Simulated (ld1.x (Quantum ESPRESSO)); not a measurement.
# LDA (PZ) PAW dataset for Tl, scalar-relativistic all-electron reference.

ld1.x (Quantum ESPRESSO) 7.5 input, shortened:

```
&input
   title='Tl', zed=81., rel=1, dft='PZ', iswitch=3,
   config='[Xe] 4f14 5d10 6s1 6p0 6d-2'
 /
 &inputp
   pseudotype=3, lpaw=.true., tm=.true., lloc=-1, rcloc=1.40,
   nlcc=.true., new_core_ps=.true.,
   which_augfun='BESSEL', rmatch_augfun=0.90
 /
6
6S  1  0   1.00   0.00  1.45  1.80  0.0
6S  1  0   0.00  -1.50  1.45  1.80  0.0
6P  2  1   0.00   0.00  1.65  2.25  0.0
6P  2  1   0.00   0.25  1.65  2.25  0.0
6D  3  2  -2.00  -0.05  1.25  1.65  0.0
6D  3  2  -2.00   2.60  1.25  1.65  0.0
 &test
   configts(1)='6s1 6p0'
 /
```

All-electron outer shells of the reference configuration (LDA (PZ), scalar-relativistic, ld1.x):

| shell | level (eV) | outermost node (bohr) | outermost maximum (bohr) |
| --- | --- | --- | --- |
| 6s | -25.82 | 1.04 | 2.00 |
| 6p | -16.32 | 1.21 | 2.50 |

Problem. Does this generation succeed?

Solution. No. ld1.x (Quantum ESPRESSO) 7.5 stopped with "run_pseudo: Errors in PS-KS equation": the pseudo-atom solver did not find the valence states with the expected number of nodes, which is the usual sign of a ghost state. Before that it printed "Warning: n=1, l=0 expected 0 nodes, found 1".

The run behind this lasted 1.8 s of wall time on one thread (processor not recorded).
